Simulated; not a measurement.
Input (HF/def2-TZVP):

Input:
```yaml
crystal:
  periodic: [false, false, false]
  atoms:
    - {symbol: B, position_ang: [-0.00000000, -0.00000000, -0.73975084]}
    - {symbol: O, position_ang: [0.00000000, 0.00000000, 0.46234428]}
basis:
  gaussian:
    orbitals: def2-TZVP
hamiltonian:
  xc: {name: HF}
magnetization: {spin_polarized: true, initial_magnetization: 1}
relax: {f_tol: 0.003, max_steps: 100}
```

Output:

```
WARN dft: RAYON_NUM_THREADS=1 ignored (pool sized by the plan → 1); use --threads N
Functional definition: HF
integrals: 0.01 GiB planned
407 factors; their error is unknown
mean field: 0.08 GiB planned
mean field evaluation 1: about -2705.0512 eV, gradient 3.0e1 eV
mean field evaluation 2: about -2705.9785 eV, gradient 2.9e1 eV
mean field evaluation 4: about -2709.0489 eV, gradient 1.5e0 eV
mean field evaluation 8: about -2709.1512 eV, gradient 1.5e-1 eV
mean field evaluation 16: about -2705.0901 eV, gradient 3.0e1 eV
mean field -2709.18682236 eV, -99.5607793690 hartree, gradient 7.3e-6 eV, S^2 0.799161; 0 other end points of the search recorded, 0 dependent functions left out
the calculation of the forces begins
reference -2709.18682236 eV, -99.5607793690 hartree; 7, 6 occupied and 55, 56 virtual orbitals, 407 factors
relax step   1: F+E_penalty+E_count = -2709.18682236 eV  Δ(F+E_penalty+E_count) = +0.000e0 eV  max|allowed force component| = 1.998e0 eV/Å  Δτ_max = 0.0000 Å  (50 SCF iters, accepted)
these checks for a lower state are left out or cut short: starts, cluster_reference, orbital_swaps, neighbouring_geometries, increment
integrals: 0.01 GiB planned
407 factors; their error is unknown
mean field: 0.08 GiB planned
mean field -2709.20777186 eV, -99.5615492488 hartree, gradient 1.8e-5 eV, S^2 0.793987; 0 other end points of the search recorded, 0 dependent functions left out
the calculation of the forces begins
reference -2709.20777186 eV, -99.5615492488 hartree; 7, 6 occupied and 55, 56 virtual orbitals, 407 factors
relax step   2: F+E_penalty+E_count = -2709.20777186 eV  Δ(F+E_penalty+E_count) = -2.095e-2 eV  max|allowed force component| = 1.347e-1 eV/Å  Δτ_max = 0.0096 Å  (39 SCF iters, accepted)
these checks for a lower state are left out or cut short: starts, cluster_reference, orbital_swaps, neighbouring_geometries, increment
integrals: 0.01 GiB planned
407 factors; their error is unknown
mean field: 0.08 GiB planned
mean field evaluation 32: about -2709.2079 eV, gradient 2.4e-3 eV
mean field -2709.20785995 eV, -99.5615524862 hartree, gradient 1.4e-5 eV, S^2 0.793648; 0 other end points of the search recorded, 0 dependent functions left out
the calculation of the forces begins
reference -2709.20785995 eV, -99.5615524862 hartree; 7, 6 occupied and 55, 56 virtual orbitals, 407 factors
relax step   3: F+E_penalty+E_count = -2709.20785995 eV  Δ(F+E_penalty+E_count) = -8.809e-5 eV  max|allowed force component| = 5.796e-3 eV/Å  Δτ_max = 0.0007 Å  (41 SCF iters, accepted)
these checks for a lower state are left out or cut short: starts, cluster_reference, orbital_swaps, neighbouring_geometries, increment
integrals: 0.01 GiB planned
407 factors; their error is unknown
mean field: 0.08 GiB planned
mean field -2709.20786011 eV, -99.5615524922 hartree, gradient 1.4e-5 eV, S^2 0.793662; 0 other end points of the search recorded, 0 dependent functions left out
the calculation of the forces begins
reference -2709.20786011 eV, -99.5615524922 hartree; 7, 6 occupied and 55, 56 virtual orbitals, 407 factors
relax step   4: F+E_penalty+E_count = -2709.20786011 eV  Δ(F+E_penalty+E_count) = -1.622e-7 eV  max|allowed force component| = 1.479e-5 eV/Å  Δτ_max = 0.0000 Å  (41 SCF iters, accepted)
integrals: 0.01 GiB planned
407 factors; their error is unknown
mean field: 0.08 GiB planned
mean field evaluation 64: about -2706.2847 eV, gradient 3.1e0 eV
mean field -2709.20786011 eV, -99.5615524922 hartree, gradient 1.4e-5 eV, S^2 0.793662; 1 other end points of the search recorded, 0 dependent functions left out
the calculation of the forces begins
reference -2709.20786011 eV, -99.5615524922 hartree; 7, 6 occupied and 55, 56 virtual orbitals, 407 factors
Total energy: -2709.20786011 eV, -99.5615524922 hartree
Atom 0 at    -0.000000    -0.000000    -0.729447 Å, force    -0.000000     0.000000     0.000015 eV/Å
Atom 1 at     0.000000     0.000000     0.452040 Å, force     0.000000    -0.000000    -0.000015 eV/Å
Dipole moment:     0.000000     0.000000    -0.580753 e Å
```
